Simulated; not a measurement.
All-electron atom: neutral krypton in [Kr]. Method: Dirac Kohn-Sham, BLYP, spin-unpolarised, spherical densities, finite nucleus; Fermi nuclear charge, rms radius 4.1884 fm; computed with a radial shooting solver on a logarithmic mesh with Libxc functionals.

Spin-orbit splittings of the eigenvalues, e(l+1/2) - e(l-1/2), with zeta = 2 splitting/(2l+1) and mean radii in bohr:

shell  occ.  splitting (eV)  zeta (eV)  <r> j=l-1/2  <r> j=l+1/2
2p        6           53.87      35.91       0.1573       0.1613
3p        6           7.926      5.284       0.5336       0.5441
3d       10           1.304     0.5214       0.5538       0.5578
4p        6          0.6431     0.4288        1.918        1.969

The run behind this needed 0.11 s on one thread (processor not recorded).
